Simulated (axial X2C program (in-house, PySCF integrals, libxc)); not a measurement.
# RaZn⁻: a run with one poor setting

Calculated with an in-house relativistic program for diatomic molecules. Spin-free means the one-electron spin-free X2C Hamiltonian. Basis: Ra dyall-av2z [14s16p11d5f], Zn dyall-av2z [8s9p6d2f] (cores contracted in-house); Gaussian nuclei, density fitting, unrestricted open shells. Masses: Ra 226.025 u, Zn 63.929 u.

One setting of this run was spoiled on purpose, so its numbers are not properties of RaZn⁻. Level: PBE0, spin-free; state M_S = 1/2, Λ = 1 (beyond evenly filled blocks: π+α).

```csv
R (Å),E − E(lowest point) (eV),SCF iterations
3.517,not converged,14
3.629,not converged,14
3.741,0.0000,7
3.872,not converged,14
4.003,not converged,14
4.171,not converged,14
```

Output at the reference distance:

```
spin-free X2C-1e  PBE0
basis functions 231  fitting functions 1368  grid points 5808
iter        total energy     max residual
   1     -26777.250942089     1.44e-05
   2     -26777.250942091     2.95e-05
   3     -26777.250942132     5.95e-06
   4     -26777.250942138     3.22e-06
   5     -26777.250942141     2.03e-06
   6     -26777.250942144     1.44e-06
   7     -26777.250942146     5.30e-07
converged
one-electron -37256.75471173  Coulomb 10625.54411491  exact exchange -127.84052834  xc functional -391.63682228  nuclear repulsion 373.43700530
```

Question: Which setting was spoiled?
A. density fitting set too sparse
B. an excited determinant was followed
C. too few iterations allowed
D. virtual space cut too low
E. integration grid too coarse

Answer: C. Too few iterations allowed: 7 iterations an attempt, two attempts.

Cost: of two timed runs behind this (inputs of 2 atoms; 1 unconverged or failed), the shorter lasted 12 s of wall time and the longer 2.2 min, on one thread (processor not recorded).
